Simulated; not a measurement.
Isolated molecules relaxed with PBE0-D4/def2-TZVP; ΔE leaves out vibrations. CBS: MP2 limit from def2 TZ/QZ plus the TZ coupled-cluster correction, frozen cores. DFT in def2-TZVPP. For Ga outer-core shells are correlated without core-valence functions, which leaves a few kJ/mol of doubt a bond. Scalar relativity is left out up to krypton. One conformer a species, not always the lowest.

Reaction (redistribution): `[OH][Ga]([F])[CH2][SiH3]` + `BCO[SiH3]` → `[OH][Ga]([F])[O][SiH3]` + `BCC[SiH3]`

CCSD(T)/CBS gives -23.4 kcal/mol.

Problem. Another level gave -20.4 kcal/mol. Which?
A. ωB97M-V/def2-TZVPP
B. PBE/def2-TZVPP
C. MP2/def2-TZVPP
D. CCSD(T)/def2-TZVPP

Solution. B. PBE -20.4, CCSD(T)/def2-TZVPP -24.9, ωB97M-V -22.1, MP2/def2-TZVPP -26.7 kcal/mol.

Largest T1 diagnostic among the species: 0.014.

From PBE to PBE0 (25 % exact exchange), in def2-TZVPP and without D4, ΔE moves by −1.3 kcal/mol.

CCSD(T)/CBS has its own doubt, a few kJ/mol and more with outer-core shells, so smaller differences from it don't rank the levels.

Wall-clock times of runs on species here (9 to 13 atoms): PBE0-D4/def2-TZVPP single point (4 runs), 2.4 to 3.9 s each; CCSD(T)/def2-TZVPP single point (4 runs), 1.9 to 5.1 min each. They ran on 2 to 4 threads of Arm Neoverse V2 or Intel Xeon Platinum 8488C. The hosts were shared with other jobs. The program was a development build.
